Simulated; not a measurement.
Fr I, configuration [Rn] 6d1 (not the ground configuration).

Calculated with a radial shooting solver on a logarithmic mesh with Libxc functionals: Dirac Kohn-Sham, BLYP, spin-unpolarised, spherical densities, point nucleus; open shells are shared between the two j in proportion to 2j + 1.

Energy parts (hartree):
| part | energy |
|---|---|
| total | -24329.8734 |
| kinetic | 29033.3673 |
| electron-nucleus | -62148.4318 |
| Hartree | 9219.3808 |
| exchange-correlation | -434.1897 |

Orbitals (lengths in bohr, moments of r in powers of bohr; <r^-3> diverges for s and p1/2; r(90%) holds 90 % of the orbital's charge):
\begin{tabular}{lrrrrrr}
orbital & occ. & eigenvalue (hartree) & r(90%) & <r^-3> & <r^2> & small-component weight \\ \hline
1s1/2 & 2 & -3719.790 & 0.0272 & - & 0.0003051 & 1.12e-01 \\
2s1/2 & 2 & -679.7923 & 0.0968 & - & 0.004539 & 2.61e-02 \\
2p1/2 & 2 & -654.1600 & 0.0843 & - & 0.003164 & 2.62e-02 \\
2p3/2 & 4 & -547.1827 & 0.0969 & 28880 & 0.004337 & 2.26e-02 \\
3s1/2 & 2 & -167.6446 & 0.236 & - & 0.02936 & 8.88e-03 \\
3p1/2 & 2 & -156.0474 & 0.227 & - & 0.02654 & 8.83e-03 \\
3p3/2 & 4 & -131.7729 & 0.251 & 6991 & 0.03276 & 7.78e-03 \\
3d3/2 & 4 & -113.0874 & 0.226 & 1236 & 0.02477 & 7.67e-03 \\
3d5/2 & 6 & -108.0314 & 0.233 & 980.8 & 0.02644 & 7.40e-03 \\
4s1/2 & 2 & -40.54726 & 0.502 & - & 0.1384 & 3.14e-03 \\
4p1/2 & 2 & -35.42295 & 0.507 & - & 0.1392 & 3.04e-03 \\
4p3/2 & 4 & -29.28109 & 0.557 & 1782 & 0.1684 & 2.64e-03 \\
4d3/2 & 4 & -21.02834 & 0.572 & 291.1 & 0.1710 & 2.43e-03 \\
4d5/2 & 6 & -19.88638 & 0.588 & 225.1 & 0.1807 & 2.33e-03 \\
4f5/2 & 6 & -9.09659 & 0.618 & 52.91 & 0.1840 & 1.98e-03 \\
4f7/2 & 8 & -8.81658 & 0.626 & 49.84 & 0.1892 & 1.94e-03 \\
5s1/2 & 2 & -8.12583 & 1.06 & - & 0.6298 & 9.34e-04 \\
5p1/2 & 2 & -6.24574 & 1.13 & - & 0.7001 & 8.43e-04 \\
5p3/2 & 4 & -4.92790 & 1.25 & 379.3 & 0.8547 & 7.11e-04 \\
5d3/2 & 4 & -2.22375 & 1.50 & 47.49 & 1.181 & 5.23e-04 \\
5d5/2 & 6 & -2.04120 & 1.55 & 36.09 & 1.260 & 4.94e-04 \\
6s1/2 & 2 & -1.05215 & 2.53 & - & 3.495 & 1.93e-04 \\
6p1/2 & 2 & -0.58454 & 3.01 & - & 4.797 & 1.40e-04 \\
6p3/2 & 4 & -0.41675 & 3.48 & 45.64 & 6.333 & 1.06e-04 \\
6d3/2 & 0.4 & -0.02074 & 11.5 & 0.8274 & 57.22 & 1.40e-05 \\
6d5/2 & 0.6 & -0.01787 & 12.7 & 0.5245 & 69.04 & 1.13e-05 \\
\end{tabular}

The highest occupied level is 6d5/2 at -0.486 eV. Summed over all electrons, <r^2> = 130.7 bohr^2, which gives a Langevin (diamagnetic) susceptibility term of -104 x 10^-6 cm^3/mol. The density falls to 0.001 e/bohr^3 at r = 4.60 bohr.

The run behind this needed 0.3 s on one thread (processor not recorded).
